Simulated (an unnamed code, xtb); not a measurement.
One start, two levels: Al(Me)2 (intended: SMILES [CH3][Al][CH3]), every atom displaced at random, sigma 0.20 A.

```xyz
9

Al     0.2591     0.5925     0.1762
C     -0.6677     0.5946    -1.8626
H      0.0828     0.2646    -2.7613
H     -1.3492     0.9781    -1.8864
H     -0.6682    -0.9222    -1.8123
C      0.6325    -0.0147     1.5105
H      1.2373    -0.9874     1.6503
H     -0.3120    -0.7737     2.4546
H      0.7855     0.2684     2.5311
```
Charge 0, spin multiplicity 2.

With GFN2-xTB (xtb) the first stationary point (minimum) lies 1052.0 kJ/mol below the start; the intended bonds are there; point group C2.

Problem. What does B3LYP (VWN5)/def2-TZVP, unrestricted in the unnamed code give from the same start?

Solution. The same connectivity: the first stationary point (minimum) lies 1049.0 kJ/mol below the start; the intended bonds are there; point group C2v.
Bonds (Å): Al1–C2 1.981, Al1–C6 1.981, C2–H3 1.091, C2–H4 1.096, C2–H5 1.096, C6–H7 1.096, C6–H8 1.096, C6–H9 1.091; angles (°): C2–Al1–C6 117.8, Al1–C2–H3 114.0, Al1–C2–H4 109.7, Al1–C2–H5 109.7, H3–C2–H4 108.1, H3–C2–H5 108.1, H4–C2–H5 107.1, Al1–C6–H7 109.6, Al1–C6–H8 109.7, Al1–C6–H9 114.0, H7–C6–H8 107.1, H7–C6–H9 108.1, H8–C6–H9 108.1. GFN2-xTB: This xTB method has no spin polarisation; the multiplicity only sets the occupations.
B3LYP (VWN5): <S²> = 0.75. Bonds are judged by distance (1.2 times the sum of covalent radii, 1.32 for bridging hydrogen, 1.5 where pieces are held stiffly; atoms across a flat four-ring of two O, N, S or halogen bridges, and doubly bridged s-block atoms, are not joined).
